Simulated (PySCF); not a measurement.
ClK (SMILES [Cl][K]), singlet, at a GFN2-xTB geometry (such geometries of metal compounds can be far from the true shape).

The PySCF input:
```python
from pyscf import gto, scf, dft

mol = gto.Mole()
mol.atom = '''
    K    -0.000000   -0.000000   -1.217850
    Cl    0.000000    0.000000    1.361126
'''
mol.basis = '6-311g**'
mol.charge = 0
mol.spin = 0
mol.verbose = 4
mol.build()

mf = dft.RKS(mol)
mf.xc = 'pbe0'
mf.kernel()
mf.analyze()
```

### Question
What HOMO energy does PBE0/6-311G** in PySCF give?

### Answer
-6.26 eV

### Question
What dipole moment does PBE0/6-311G** give?

### Answer
10.10 D

### Question
Predict the HOMO-LUMO gap from PBE0/6-311G**.

### Answer
4.95 eV

### Question
Estimate the total energy that PBE0/6-311G** returns for this input.

### Answer
-1059.8894 Eh

### Question
Predict the number of basis functions from PBE0/6-311G**.

### Answer
65

### Question
Estimate the nuclear repulsion energy that PBE0/6-311G** returns for this input.

### Answer
66.2760 Eh
